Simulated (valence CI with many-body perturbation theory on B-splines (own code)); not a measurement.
Values are calculated unless marked as measured or tabulated.
## Fr¹⁴⁺: magnetic and hyperfine properties of the levels

Level of theory: relativistic CI+MBPT: five valence electrons over a frozen Dirac-Fock core [Xe] 4f14, radial functions for each j: 7 s, 7 p, 8 d, 6 f, 4 g, 1 h, with the one-electron correlation potential Σ1 (screened to all orders), the two-electron term Σ2, the three-electron term Σ3, Breit, model QED; selected single and double excitations, second order for the rest (own B-spline code, finite nucleus).

No measured spectrum was set against this ion. As an estimate, terms of the open shell hold to 2 to 4 % of their energy, and close levels can change places. Among the levels kept, up to 310 cm⁻¹ of a level comes from second order outside the variational space, and about a tenth of that is noise between levels of different J, which matters for small intervals. The list stops below the first excitations out of the core. Only levels of the ground parity were solved; by the run's estimate the other parity begins above the list, which can be wrong where configurations are misplaced.

A/g_I is the dipole constant over the nuclear g factor μ/I (μ in nuclear magnetons, uniformly magnetised nucleus), B/Q the quadrupole constant per barn. Both hold the static response of the core; the bare values leave it out. Large factors of s and p1/2 electrons are usually good to 5 to 10 %; those of open d and f shells near neutrality can be off by tens of per cent, and small factors of p3/2, d and f electrons come from cancelling terms and can be off by a factor of two or in sign, in half-filled shells by more. B is blank for J = 1/2, where it vanishes, and for nearly pure S terms. Energies count from the lowest level.

Levels are named by their leading jj configuration (3d3/2^4 stands for four electrons in 3d with j = 3/2), which in mixed levels can hold well under half, so a name can repeat and another be missing. Letters in brackets count levels of one name in rising energy.

| Level | E (cm⁻¹) | g | A/g_I (MHz) | A/g_I bare | B/Q (MHz/b) | B/Q bare |
| --- | --- | --- | --- | --- | --- | --- |
| (5d3/2^4 5d5/2) J=5/2 | 0.0 | 1.508 | -382 | 1870 | 3730 | 3170 |
| (5d3/2^3 5d5/2^2) J=5/2 [a] | 32639 | 1.280 | 648 | 1660 | 2910 | 2530 |
| (5d3/2^3 5d5/2^2) J=7/2 [a] | 50556 | 1.157 | 2400 | 3050 | 6360 | 5690 |
| (5d3/2^3 5d5/2^2) J=3/2 [a] | 52294 | 1.231 | 2570 | 3740 | 4980 | 4450 |
| (5d3/2^3 5d5/2^2) J=11/2 | 54506 | 1.137 | 3190 | 3910 | -576 | -682 |
| (5d3/2^3 5d5/2^2) J=9/2 | 59223 | 1.153 | 2760 | 3480 | 5790 | 5140 |
| (5d3/2^3 5d5/2^2) J=5/2 [b] | 61640 | 1.139 | 2870 | 3530 | 669 | 664 |
| (5d3/2^3 5d5/2^2) J=1/2 | 64625 | 1.796 | -4630 | -1630 |  |  |
| (5d3/2^3 5d5/2^2) J=7/2 [b] | 70769 | 1.103 | 3620 | 4220 | -6000 | -5360 |
| (5d3/2^2 5d5/2^3) J=5/2 [a] | 83617 | 1.240 | 897 | 1710 | 223 | 169 |
| (5d3/2^3 5d5/2^2) J=3/2 [b] | 87769 | 0.783 | 7390 | 6860 | -5440 | -4870 |
| (5d3/2^2 5d5/2^3) J=7/2 [a] | 92452 | 1.219 | 1770 | 2680 | -984 | -888 |
| (5d3/2^2 5d5/2^3) J=11/2 | 95302 | 1.076 | 3520 | 3920 | 187 | 168 |
| (5d3/2^2 5d5/2^3) J=9/2 [a] | 97914 | 1.149 | 2690 | 3350 | -1070 | -963 |
| (5d3/2^2 5d5/2^3) J=1/2 [a] | 99976 | 0.626 | 10500 | 9730 |  |  |
| (5d3/2^2 5d5/2^3) J=3/2 [a] | 103890 | 1.200 | 2370 | 3290 | 212 | 160 |
| (5d3/2^2 5d5/2^3) J=13/2 | 104000 | 1.076 | 3730 | 4170 | -7.94 | -1.79 |
| (5d3/2^2 5d5/2^3) J=5/2 [b] | 106060 | 1.014 | 4360 | 4550 | -1260 | -1070 |
| (5d3/2^2 5d5/2^3) J=9/2 [b] | 115450 | 1.111 | 3220 | 3770 | 437 | 403 |
| (5d3/2^2 5d5/2^3) J=7/2 [b] | 117590 | 0.993 | 4900 | 5090 | -287 | -220 |
| (5d3/2^2 5d5/2^3) J=5/2 [c] | 119200 | 1.042 | 4050 | 4340 | 1180 | 1010 |
| (5d3/2^2 5d5/2^3) J=3/2 [b] | 123270 | 0.831 | 6760 | 6370 | 593 | 566 |
| (5d3/2^2 5d5/2^3) J=1/2 [b] | 128500 | 1.837 | -5120 | -1940 |  |  |
| (5d3/2^2 5d5/2^3) J=7/2 [c] | 129240 | 1.055 | 4180 | 4600 | 613 | 531 |
| (5d3/2^2 5d5/2^3) J=9/2 [c] | 140190 | 1.105 | 3290 | 3820 | 3530 | 3260 |
| (5d3/2 5d5/2^4) J=5/2 [a] | 141670 | 1.247 | 994 | 1880 | -2950 | -2600 |
| (5d3/2 5d5/2^4) J=7/2 [a] | 153940 | 1.195 | 2080 | 2890 | -7870 | -7050 |
| (5d3/2 5d5/2^4) J=3/2 [a] | 158340 | 0.944 | 4340 | 4050 | -4820 | -4330 |
| (5d3/2 5d5/2^4) J=11/2 | 158470 | 1.071 | 3660 | 4060 | 386 | 525 |
| (5d3/2^2 5d5/2^3) J=5/2 [d] | 162360 | 1.137 | 2540 | 3100 | 3160 | 2930 |
| (5d3/2^2 5d5/2^3) J=3/2 [c] | 162620 | 1.189 | 2560 | 3480 | -3330 | -2980 |
| (5d3/2 5d5/2^4) J=9/2 | 168670 | 1.113 | 3080 | 3600 | -8680 | -7790 |
| (5d3/2 5d5/2^4) J=5/2 [b] | 174680 | 1.113 | 3030 | 3550 | 212 | 198 |
| (5d3/2 5d5/2^4) J=7/2 [b] | 178160 | 0.986 | 4610 | 4680 | 8170 | 7320 |
| (5d3/2 5d5/2^4) J=1/2 | 191380 | 1.073 | -151 | -704 |  |  |
| (5d3/2 5d5/2^4) J=3/2 [b] | 212600 | 0.879 | 6840 | 6760 | 7820 | 7040 |
| (5d5/2^5) J=5/2 | 219120 | 1.158 | 2240 | 2850 | -7930 | -7070 |

Cost: the calculation behind this took 9.7 min of wall time on one thread of Arm Neoverse V1. The host was shared with other jobs, which can slow a run.
